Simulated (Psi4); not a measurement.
F3La, singlet, at a GFN2-xTB geometry (such geometries of metal compounds can be far from the true shape) (core potentials on La).

Here is a job for Psi4.
```
memory 2 GB

molecule {
0 1
La    0.03101627   -0.05651823   -0.13480663
F    -1.70864996   -0.89419144    0.33144867
F    -0.05107305    1.90142145   -0.45924858
F     1.56328666   -0.64928125    0.98157523
}

set {
  basis def2-svpd
  scf_type pk
  puream true
  d_convergence 1e-8
  dft_radial_points 99
  dft_spherical_points 590
}

energy('b3lyp5')
print_variables()
```

Problem. What does this run give for the number of basis functions, total energy, nuclear repulsion energy, dipole moment?

Solution. 
| Quantity | Value |
|---|---|
| number of basis functions | 104 |
| total energy | -330.985839 Ha |
| nuclear repulsion energy | 117.5673 Eh |
| dipole moment | 3.61 D |
